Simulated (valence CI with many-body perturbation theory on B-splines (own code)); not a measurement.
Energy levels of U11+

Calculated by relativistic CI+MBPT: three valence electrons over a frozen Dirac-Fock core [Xe] 4f14 5d10, a basis of 8 s, 8 p, 9 d, 9 f, 6 g, 3 h, 2 i functions for each j, with the one-electron correlation potential Σ1, the two-electron term Σ2, the three-electron term Σ3, Breit, model QED; selected CI, second order for the rest, scaled by the run's own slope (own B-spline code, finite nucleus).

No measured spectrum was set against this ion. As an estimate, levels hold to about 250 cm⁻¹ or 0.2 % of their energy and the worst to 1 %, as in measured heavy ions of charge 2 to 7; those with d or f electrons hold less well. Core correlation moves these levels by up to 13000 cm⁻¹, and in measured spectra 5 to 20 % of such shifts remained as error; rates that hang on mixing are uncertain with them.

Levels 1 to 45 of 63, with energies above the lowest level, (6s^2 6p1/2) J=1/2. "Leading %" is the weight of the configuration and term that name the level; weights of strongly mixed levels are sums over their largest components and can fall short, so below about 35 % the name and the second component can differ from the true leading terms, or belong to a minority configuration. In the jj column 3d3/2^4 stands for four electrons in 3d with j = 3/2.

| No. | Configuration | Term | J | E (cm⁻¹) | Leading % | g | Second component | Leading jj |
| --- | --- | --- | --- | --- | --- | --- | --- | --- |
| 1 | 6s²6p | ²P° | 1/2 | 0 | 99 | 0.665 |  | 6s^2 6p1/2 (99 %) |
| 2 | 6s²6p | ²P° | 3/2 | 114440 | 99 | 1.334 |  | 6s^2 6p3/2 (99 %) |
| 3 | 5f6s² | ²F° | 5/2 | 137800 | 99 | 0.856 |  | 5f5/2 6s^2 (99 %) |
| 4 | 5f6s² | ²F° | 7/2 | 146580 | 99 | 1.142 |  | 5f7/2 6s^2 (99 %) |
| 5 | 6s6p² | ⁴P | 1/2 | 174130 | 64 | 2.280 | 25 % 6s6p² ²S | 6s 6p1/2^2 (95 %) |
| 6 | 6s6p² | ⁴P | 3/2 | 265620 | 92 | 1.664 | 6 % 6s6p² ²D | 6s 6p1/2 6p3/2 (98 %) |
| 7 | 6s6p² | ²D | 5/2 | 279240 | 49 | 1.350 | 40 % 6s6p² ⁴P | 6s 6p1/2 6p3/2 (88 %) |
| 8 | 5f6s6p | ⁴G | 5/2 | 289750 | 68 | 0.713 | 13 % 5f6s6p ²F | 5f5/2 6s 6p1/2 (95 %) |
| 9 | 6s6p² | ²D | 3/2 | 296150 | 44 | 0.857 | 18 % 5f6s6p ⁴F | 6s 6p1/2 6p3/2 (62 %) |
| 10 | 5f6s6p | ⁴G | 7/2 | 298690 | 54 | 1.072 | 28 % 5f6s6p ⁴F | 5f5/2 6s 6p1/2 (53 %) |
| 11 | 5f6s6p | ⁴D | 7/2 | 304250 | 39 | 1.222 | 34 % 5f6s6p ²F | 5f7/2 6s 6p1/2 (64 %) |
| 12 | 6s6p² | ²P | 1/2 | 305680 | 72 | 1.192 | 23 % 6s6p² ⁴P | 6s 6p1/2 6p3/2 (94 %) |
| 13 | 5f6s6p | ⁴F | 5/2 | 306560 | 33 | 1.114 | 28 % 5f6s6p ⁴D | 5f5/2 6s 6p1/2 (67 %) |
| 14 | 5f6s6p | ⁴F | 3/2 | 308350 | 42 | 0.716 | 22 % 6s6p² ²D | 5f5/2 6s 6p1/2 (60 %) |
| 15 | 5f6s6p | ⁴G | 9/2 | 312510 | 38 | 1.210 | 34 % 5f6s6p ⁴F | 5f7/2 6s 6p1/2 (96 %) |
| 16 | 5f6s6p | ²F | 5/2 | 320580 | 47 | 1.007 | 42 % 5f6s6p ²D | 5f7/2 6s 6p1/2 (69 %) |
| 17 | 5f6s6p | ²G | 7/2 | 321480 | 58 | 1.019 | 18 % 5f6s6p ²F | 5f7/2 6s 6p1/2 (89 %) |
| 18 | 6s²6d | ²D | 3/2 | 380260 | 85 | 0.815 | 6 % 6s6p² ²P | 6s^2 6d3/2 (85 %) |
| 19 | 6s6p² | ⁴P | 5/2 | 382430 | 42 | 1.368 | 31 % 6s²6d ²D | 6s 6p3/2^2 (68 %) |
| 20 | 5f6s6p | ⁴F | 5/2 | 402130 | 30 | 1.112 | 26 % 6s²6d ²D | 5f5/2 6s 6p3/2 (58 %) |
| 21 | 5f6s6p | ⁴F | 7/2 | 402740 | 47 | 1.154 | 26 % 5f6s6p ⁴G | 5f5/2 6s 6p3/2 (93 %) |
| 22 | 5f6s6p | ⁴G | 9/2 | 406040 | 51 | 1.244 | 45 % 5f6s6p ⁴F | 5f7/2 6s 6p3/2 (50 %) |
| 23 | 5f6s6p | ⁴D | 5/2 | 408460 | 31 | 1.222 | 30 % 6s²6d ²D | 5f5/2 6s 6p3/2 (38 %) |
| 24 | 5f6s6p | ⁴D | 3/2 | 409140 | 69 | 0.994 | 23 % 5f6s6p ⁴F | 5f5/2 6s 6p3/2 (95 %) |
| 25 | 5f6s6p | ⁴D | 1/2 | 412020 | 100 | -0.003 |  | 5f5/2 6s 6p3/2 (100 %) |
| 26 | 5f6s6p | ⁴G | 11/2 | 412480 | 100 | 1.273 |  | 5f7/2 6s 6p3/2 (100 %) |
| 27 | 5f6s6p | ²F | 7/2 | 416250 | 44 | 1.200 | 29 % 5f6s6p ⁴D | 5f7/2 6s 6p3/2 (94 %) |
| 28 | 5f6s6p | ²F | 5/2 | 420460 | 47 | 1.026 | 25 % 5f6s6p ⁴D | 5f7/2 6s 6p3/2 (68 %) |
| 29 | 6s6p² | ²S | 1/2 | 420550 | 65 | 1.867 | 16 % 6s6p² ²P | 6s 6p3/2^2 (92 %) |
| 30 | 6s6p² | ²P | 3/2 | 420890 | 49 | 1.136 | 14 % 6s6p² ²D | 6s 6p3/2^2 (64 %) |
| 31 | 5f6s6p | ²G | 9/2 | 421950 | 72 | 1.145 | 15 % 5f6s6p ⁴F | 5f7/2 6s 6p3/2 (46 %) |
| 32 | 5f²6s | ⁴H | 7/2 | 430710 | 87 | 0.695 | 7 % 5f²6s ²G | 5f5/2^2 6s (89 %) |
| 33 | 5f²6s | ⁴H | 9/2 | 434520 | 92 | 0.974 |  | 5f5/2^2 6s (54 %) |
| 34 | 5f6s6p | ²F | 5/2 | 435970 | 56 | 0.982 | 29 % 5f6s6p ²D | 5f5/2 6s 6p3/2 (70 %) |
| 35 | 5f6s6p | ²G | 7/2 | 436040 | 55 | 0.914 | 10 % 5f6s6p ²F | 5f5/2 6s 6p3/2 (79 %) |
| 36 | 5f6s6p | ²D | 3/2 | 436400 | 29 | 0.725 | 29 % 5f²6s ⁴F | 5f5/2^2 6s (44 %) |
| 37 | 5f²6s | ⁴F | 3/2 | 439140 | 66 | 0.581 | 16 % 5f6s6p ²D | 5f5/2^2 6s (32 %) |
| 38 | 5f²6s | ⁴H | 11/2 | 439440 | 97 | 1.131 |  | 5f5/2 5f7/2 6s (87 %) |
| 39 | 5f²6s | ⁴F | 5/2 | 440580 | 89 | 1.031 |  | 5f5/2^2 6s (47 %) |
| 40 | 5f6s6p | ²F | 7/2 | 441250 | 64 | 1.099 | 8 % 5f6s6p ²G | 5f7/2 6s 6p3/2 (83 %) |
| 41 | 5f²6s | ⁴F | 7/2 | 444020 | 94 | 1.228 |  | 5f5/2 5f7/2 6s (86 %) |
| 42 | 5f²6s | ⁴H | 13/2 | 444810 | 98 | 1.227 |  | 5f7/2^2 6s (74 %) |
| 43 | 5f6s6p | ²G | 9/2 | 445350 | 66 | 1.138 | 12 % 5f²6s ²G | 5f7/2 6s 6p3/2 (70 %) |
| 44 | 5f²6s | ⁴F | 9/2 | 445570 | 65 | 1.253 | 20 % 5f6s6p ²G | 5f5/2 5f7/2 6s (50 %) |
| 45 | 5f6s6p | ²D | 3/2 | 446080 | 90 | 0.785 | 5 % 5f6s6p ⁴F | 5f5/2 6s 6p3/2 (85 %) |

Where two levels of one J and parity lie close, their mixing, g and order are uncertain.

The ionisation energy to 6s² ¹S0 of the next ion comes out as 174.89 eV (NIST: 173 ± 2.5 eV (theoretical)). All 63 levels together are meant to be complete up to 496730 cm⁻¹.

The run behind this took 3.1 min (wall time) on one thread of Intel Xeon at 2.3 GHz. The host was shared, so the time is rough.
